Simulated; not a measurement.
Values are calculated unless marked as measured or tabulated.
All-electron atom: the nobelium ion No27+ in [Xe] 4f14 5d7. Code: a radial shooting solver on a logarithmic mesh with Libxc functionals. Model: scalar-relativistic Kohn-Sham, r2SCAN, spin-polarised, spherical densities, finite nucleus; open shells are filled with parallel spins first (spin-orbit coupling, left out, can overturn this in heavy ions); meta-GGA in the generalised Kohn-Sham scheme; Fermi nuclear charge, rms radius 5.9 fm (estimated from 0.836 A^(1/3) + 0.57 fm).

Unscreened Slater integrals over Kohn-Sham orbitals (hartree). They are taken over the spin-up orbitals.

integral     value
F0(5d,5d)   1.4048
F2(5d,5d)  0.74705
F4(5d,5d)  0.51744
F0(5d,5p)   1.4610
F2(5d,5p)  0.77486
G1(5d,5p)  0.97598
G3(5d,5p)  0.62319
F0(5d,5s)   1.5214
G2(5d,5s)  0.69826
F0(5p,5p)   1.5280
F2(5p,5p)  0.82470
F0(5p,5s)   1.6012
G1(5p,5s)   1.0480
F0(5s,5s)   1.6926

Derived for the open shells (J is the average intra-shell exchange parameter used in DFT+U). 5d: Racah B = F2/49 - 5 F4/441 = 0.009379 hartree, C = 35 F4/441 = 0.04107 hartree, C/B = 4.38, F4/F2 = 0.693, J = (F2 + F4)/14 = 0.09032 hartree.

Run time: the run behind this took 0.23 s of wall time on one thread of Arm Neoverse V2. The host was shared with other jobs, which can slow a run.
